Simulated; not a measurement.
Species: Bk LXXVII. Configuration: [Ar] 3d3 (the NIST ground configuration).

All-electron calculation, scalar-relativistic Kohn-Sham, PBEsol, spin-unpolarised, spherical densities, point nucleus. Program: a radial shooting solver on a logarithmic mesh with Libxc functionals.

Energy parts (hartree):
part                       energy
total                 -25248.7535
kinetic                31719.6252
electron-nucleus      -59272.5015
Hartree                 2576.9513
exchange-correlation    -272.8285

Orbitals (lengths in bohr, moments of r in powers of bohr):
| orbital | occ. | eigenvalue (hartree) | <1/r> | <r^2> |
|---|---|---|---|---|
| 1s | 2 | -5097.706 | 136.1 | 0.0002238 |
| 2s | 2 | -1157.167 | 32.26 | 0.003284 |
| 2p | 6 | -984.1391 | 26.01 | 0.003017 |
| 3s | 2 | -443.8181 | 12.40 | 0.01951 |
| 3p | 6 | -394.8545 | 10.66 | 0.02079 |
| 3d | 3 | -361.6370 | 9.833 | 0.01672 |

The highest occupied level is 3d at -9840.6 eV. For comparison, the ionisation energy in NIST's Atomic Spectra Database is 10070 eV (theoretical). In exact Kohn-Sham theory the highest level is minus the ionisation energy, but local and semilocal functionals leave it too shallow, through self-interaction and a potential that decays too fast; potentials with the right tail come closer.

Beside tabulated values, note that spin-unpolarised runs miss the spin-polarisation part of the exchange energy of open shells, and scalar-relativistic runs lack spin-orbit coupling.

Run time: the run behind this took 4.4 s (wall time) on one thread (processor not recorded).
